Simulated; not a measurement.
Values are calculated unless marked as measured or tabulated.
Spin polarisation of the 5f2 shell in the protactinium ion Pa2+. Start: [Rn] 5f(up 1, down 1) 6d(up 0.5, down 0.5); electrons of 5f are moved from spin down to spin up, other shells keep equal spins. Level of theory: scalar-relativistic Kohn-Sham, PBE, spin-polarised, spherical densities, finite nucleus; Fermi nuclear charge, rms radius of each element as measured or else 0.836 A^(1/3) + 0.57 fm (a radial shooting solver on a logarithmic mesh with Libxc functionals).

| moment (Bohr magnetons) | E - E(0) (eV) | e(5f up) (eV) | e(5f down) (eV) | 6d down minus up (eV) | 6p down minus up (eV) | 6s down minus up (eV) |
|---|---|---|---|---|---|---|
| 0 | 0.000 | -15.081 | -15.081 | 0.000 | 0.000 | 0.000 |
| 0.5 | -0.033 | -15.209 | -14.946 | 0.121 | 0.229 | 0.285 |
| 1 | -0.132 | -15.328 | -14.801 | 0.242 | 0.458 | 0.570 |
| 1.5 | -0.297 | -15.440 | -14.649 | 0.363 | 0.688 | 0.855 |
| 2 | -0.527 | -15.542 | -14.488 | 0.485 | 0.918 | 1.140 |

At moment 2 the spin-polarisation energy is -0.527 eV and the 5f exchange splitting 1.054 eV, that is 0.527 eV per Bohr magneton; E = -I m^2/4 would give I = 0.527 eV.

Run times: 5 timed runs behind this took 0.45 to 0.49 s of wall time each (median 0.46 s), on one thread (processor not recorded).
